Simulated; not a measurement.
Relaxation of [hydrogen telluride]+ (intended: bonds Te1–H2, Te1–H3; bond Te1-H3 stretched by 1.4 A). Method: frozen-core CCSD(T)/def2-TZVP with def2 ECPs, unrestricted.

Input:
```yaml
crystal:
  periodic: [false, false, false]
  atoms:
    - { symbol: Te, position_ang: [-0.3263, 1.1243, 0.0] }
    - { symbol: H, position_ang: [-1.4637, -0.0628, 0.0] }
    - { symbol: H, position_ang: [1.79, -1.0616, 0.0] }
basis:
  gaussian: { orbitals: def2-TZVP }
correlation:
  method: ccsd_t
scf:
  omitted_lower_state_checks: [cluster_reference, increment]
total_charge: 1
magnetization:
  spin_polarized: true
  initial_magnetization: 1
relax:
  f_tol: 0.004
  max_steps: 150
  escape_saddle: false
```

Output:

```
[...]
perturbative tasks: 9408 of 31360
perturbative tasks: 10976 of 31360
perturbative tasks: 12544 of 31360
perturbative tasks: 14112 of 31360
perturbative tasks: 15680 of 31360
perturbative tasks: 17248 of 31360
perturbative tasks: 18816 of 31360
perturbative tasks: 20384 of 31360
perturbative tasks: 21952 of 31360
perturbative tasks: 23520 of 31360
perturbative tasks: 25088 of 31360
perturbative tasks: 26656 of 31360
perturbative tasks: 28224 of 31360
perturbative tasks: 29792 of 31360
perturbative correction -0.21155430 eV, -0.0077744771 hartree
the calculation of the forces begins
relax step   9: F+E_penalty+E_count = -7300.65440427 eV  Δ(F+E_penalty+E_count) = -1.368e-4 eV  max|allowed force component| = 1.097e-2 eV/Å  Δτ_max = 0.0021 Å  (32 SCF iters, accepted)
these checks for a lower state are left out or cut short: starts, cluster_reference, orbital_swaps, neighbouring_geometries, increment
integrals: 0.05 GiB planned
628 factors; integrals over basis functions are off by at most 7.1e-4 eV
mean field: 0.12 GiB planned
mean field -7288.78109713 eV, -267.8577648063 hartree, gradient 3.0e-6 eV, S^2 0.765377; 0 other end points of the search recorded, 0 dependent functions left out
4 core orbitals not correlated
reference -7288.78109713 eV, -267.8577648063 hartree; 9, 8 occupied and 49, 50 virtual orbitals, 628 factors
densities: 0.32 GiB planned
second order -11.83710513 eV of doubles, -0.00000000 eV of singles
coupled cluster: 0.24 GiB planned
cycle   1  -11.34276946 eV  change    4.9e-1 eV  update   6.8e-2  0.31 s
cycle   2  -11.64238212 eV  change   -3.0e-1 eV  update   2.1e-2  0.30 s
cycle   3  -11.66599212 eV  change   -2.4e-2 eV  update   9.6e-3  0.30 s
cycle   4  -11.66028909 eV  change    5.7e-3 eV  update   2.5e-3  0.30 s
cycle   5  -11.66194777 eV  change   -1.7e-3 eV  update   9.4e-4  0.31 s
cycle   6  -11.66186128 eV  change    8.6e-5 eV  update   3.6e-4  0.31 s
cycle   7  -11.66183169 eV  change    3.0e-5 eV  update   1.1e-4  0.30 s
cycle   8  -11.66189952 eV  change   -6.8e-5 eV  update   3.6e-5  0.30 s
cycle   9  -11.66189137 eV  change    8.1e-6 eV  update   1.3e-5  0.32 s
cycle  10  -11.66189198 eV  change   -6.0e-7 eV  update   3.0e-6  0.31 s
cycle  11  -11.66189236 eV  change   -3.8e-7 eV  update   8.7e-7  0.31 s
perturbative tasks: 0 of 31360
perturbative tasks: 1568 of 31360
perturbative tasks: 3136 of 31360
perturbative tasks: 4704 of 31360
perturbative tasks: 6272 of 31360
perturbative tasks: 7840 of 31360
perturbative tasks: 9408 of 31360
perturbative tasks: 10976 of 31360
perturbative tasks: 12544 of 31360
perturbative tasks: 14112 of 31360
perturbative tasks: 15680 of 31360
perturbative tasks: 17248 of 31360
perturbative tasks: 18816 of 31360
perturbative tasks: 20384 of 31360
perturbative tasks: 21952 of 31360
perturbative tasks: 23520 of 31360
perturbative tasks: 25088 of 31360
perturbative tasks: 26656 of 31360
perturbative tasks: 28224 of 31360
perturbative tasks: 29792 of 31360
perturbative correction -0.21141202 eV, -0.0077692485 hartree
the calculation of the forces begins
relax step  10: F+E_penalty+E_count = -7300.65440151 eV  Δ(F+E_penalty+E_count) = +2.755e-6 eV  max|allowed force component| = 1.491e-2 eV/Å  Δτ_max = 0.0009 Å  (32 SCF iters, rejected (line search))
these checks for a lower state are left out or cut short: starts, cluster_reference, orbital_swaps, neighbouring_geometries, increment
integrals: 0.05 GiB planned
628 factors; integrals over basis functions are off by at most 7.2e-4 eV
mean field: 0.12 GiB planned
mean field -7288.78073643 eV, -267.8577515507 hartree, gradient 2.2e-6 eV, S^2 0.765391; 0 other end points of the search recorded, 0 dependent functions left out
4 core orbitals not correlated
reference -7288.78073643 eV, -267.8577515507 hartree; 9, 8 occupied and 49, 50 virtual orbitals, 628 factors
densities: 0.32 GiB planned
second order -11.83723934 eV of doubles, -0.00000000 eV of singles
coupled cluster: 0.24 GiB planned
cycle   1  -11.34292018 eV  change    4.9e-1 eV  update   6.8e-2  0.31 s
cycle   2  -11.64263028 eV  change   -3.0e-1 eV  update   2.1e-2  0.31 s
cycle   3  -11.66627539 eV  change   -2.4e-2 eV  update   9.6e-3  0.30 s
cycle   4  -11.66056946 eV  change    5.7e-3 eV  update   2.5e-3  0.30 s
cycle   5  -11.66223285 eV  change   -1.7e-3 eV  update   9.4e-4  0.31 s
cycle   6  -11.66214631 eV  change    8.7e-5 eV  update   3.6e-4  0.31 s
cycle   7  -11.66211683 eV  change    2.9e-5 eV  update   1.1e-4  0.30 s
cycle   8  -11.66218450 eV  change   -6.8e-5 eV  update   3.6e-5  0.30 s
cycle   9  -11.66217655 eV  change    8.0e-6 eV  update   1.3e-5  0.28 s
cycle  10  -11.66217701 eV  change   -4.7e-7 eV  update   3.0e-6  0.28 s
cycle  11  -11.66217745 eV  change   -4.4e-7 eV  update   8.7e-7  0.30 s
perturbative tasks: 0 of 31360
perturbative tasks: 1568 of 31360
perturbative tasks: 3136 of 31360
perturbative tasks: 4704 of 31360
perturbative tasks: 6272 of 31360
perturbative tasks: 7840 of 31360
perturbative tasks: 9408 of 31360
perturbative tasks: 10976 of 31360
perturbative tasks: 12544 of 31360
perturbative tasks: 14112 of 31360
perturbative tasks: 15680 of 31360
perturbative tasks: 17248 of 31360
perturbative tasks: 18816 of 31360
perturbative tasks: 20384 of 31360
perturbative tasks: 21952 of 31360
perturbative tasks: 23520 of 31360
perturbative tasks: 25088 of 31360
perturbative tasks: 26656 of 31360
perturbative tasks: 28224 of 31360
perturbative tasks: 29792 of 31360
perturbative correction -0.21149378 eV, -0.0077722532 hartree
the calculation of the forces begins
relax step  11: F+E_penalty+E_count = -7300.65440767 eV  Δ(F+E_penalty+E_count) = -3.397e-6 eV  max|allowed force component| = 5.300e-5 eV/Å  Δτ_max = 0.0004 Å  (25 SCF iters, accepted)
these checks for a lower state are left out or cut short: cluster_reference, increment
integrals: 0.05 GiB planned
628 factors; integrals over basis functions are off by at most 7.2e-4 eV
mean field: 0.12 GiB planned
mean field evaluation 192: about -7288.7808 eV, gradient 7.0e-4 eV
mean field -7288.78073643 eV, -267.8577515507 hartree, gradient 2.2e-6 eV, S^2 0.765391; 1 other end points of the search recorded, 0 dependent functions left out
4 core orbitals not correlated
reference -7288.78073643 eV, -267.8577515507 hartree; 9, 8 occupied and 49, 50 virtual orbitals, 628 factors
densities: 0.32 GiB planned
second order -11.83723934 eV of doubles, -0.00000000 eV of singles
coupled cluster: 0.24 GiB planned
cycle   1  -11.34292018 eV  change    4.9e-1 eV  update   6.8e-2  0.32 s
cycle   2  -11.64263028 eV  change   -3.0e-1 eV  update   2.1e-2  0.31 s
cycle   3  -11.66627539 eV  change   -2.4e-2 eV  update   9.6e-3  0.29 s
cycle   4  -11.66056945 eV  change    5.7e-3 eV  update   2.5e-3  0.29 s
cycle   5  -11.66223286 eV  change   -1.7e-3 eV  update   9.4e-4  0.30 s
cycle   6  -11.66214630 eV  change    8.7e-5 eV  update   3.6e-4  0.29 s
cycle   7  -11.66211684 eV  change    2.9e-5 eV  update   1.1e-4  0.31 s
cycle   8  -11.66218452 eV  change   -6.8e-5 eV  update   3.6e-5  0.30 s
cycle   9  -11.66217656 eV  change    8.0e-6 eV  update   1.3e-5  0.30 s
cycle  10  -11.66217701 eV  change   -4.5e-7 eV  update   3.0e-6  0.30 s
cycle  11  -11.66217749 eV  change   -4.8e-7 eV  update   8.7e-7  0.31 s
perturbative tasks: 0 of 31360
perturbative tasks: 1568 of 31360
perturbative tasks: 3136 of 31360
perturbative tasks: 4704 of 31360
perturbative tasks: 6272 of 31360
perturbative tasks: 7840 of 31360
perturbative tasks: 9408 of 31360
perturbative tasks: 10976 of 31360
perturbative tasks: 12544 of 31360
perturbative tasks: 14112 of 31360
perturbative tasks: 15680 of 31360
perturbative tasks: 17248 of 31360
perturbative tasks: 18816 of 31360
perturbative tasks: 20384 of 31360
perturbative tasks: 21952 of 31360
perturbative tasks: 23520 of 31360
perturbative tasks: 25088 of 31360
perturbative tasks: 26656 of 31360
perturbative tasks: 28224 of 31360
perturbative tasks: 29792 of 31360
perturbative correction -0.21149379 eV, -0.0077722533 hartree
the calculation of the forces begins
Total energy: -7300.65440771 eV, -268.2941009220 hartree
Atom 0 at     0.137822     0.767186    -0.000000 Å, force    -0.000053     0.000016    -0.000000 eV/Å
Atom 1 at    -1.231350    -0.174828     0.000000 Å, force     0.000026     0.000020    -0.000000 eV/Å
Atom 2 at     1.093528    -0.592458     0.000000 Å, force     0.000027    -0.000036    -0.000000 eV/Å
Dipole moment:    -0.033823    -0.188284     0.000000 e Å
Checks for a lower state left out: cluster_reference, increment
```

Vibrations at the relaxed geometry, end of the output:

```
perturbative tasks: 7840 of 31360
perturbative tasks: 9408 of 31360
perturbative tasks: 10976 of 31360
perturbative tasks: 12544 of 31360
perturbative tasks: 14112 of 31360
perturbative tasks: 15680 of 31360
perturbative tasks: 17248 of 31360
perturbative tasks: 18816 of 31360
perturbative tasks: 20384 of 31360
perturbative tasks: 21952 of 31360
perturbative tasks: 23520 of 31360
perturbative tasks: 25088 of 31360
perturbative tasks: 26656 of 31360
perturbative tasks: 28224 of 31360
perturbative tasks: 29792 of 31360
perturbative correction -0.21157150 eV, -0.0077751093 hartree
the calculation of the forces begins
Total energy: -7300.65440405 eV, -268.2941007874 hartree
Atom 0 at     0.137822     0.767186     0.000000 Å, force    -0.000001    -0.000005     0.000000 eV/Å
Atom 1 at    -1.231350    -0.174828     0.000000 Å, force     0.000001     0.000002    -0.000000 eV/Å
Atom 2 at     1.093528    -0.592458     0.000000 Å, force    -0.000000     0.000003    -0.000000 eV/Å
Dipole moment:    -0.033823    -0.188284    -0.000000 e Å
Vibrations: 892.90 2130.86 2139.03 cm⁻¹, zero-point energy 0.320052 eV
Checks for a lower state left out: cluster_reference, increment
```

Outcome: the intended bonds are there; minimum. Frozen orbitals beyond the core potentials: 4. Spin–orbit coupling is left out, which matters for heavy atoms. <S²> of the reference = 0.77. Bonds are judged by distance (1.2 times the sum of covalent radii, 1.32 for bridging hydrogen, 1.5 where pieces are held stiffly; atoms across a flat four-ring of two O, N, S or halogen bridges, and doubly bridged s-block atoms, are not joined).
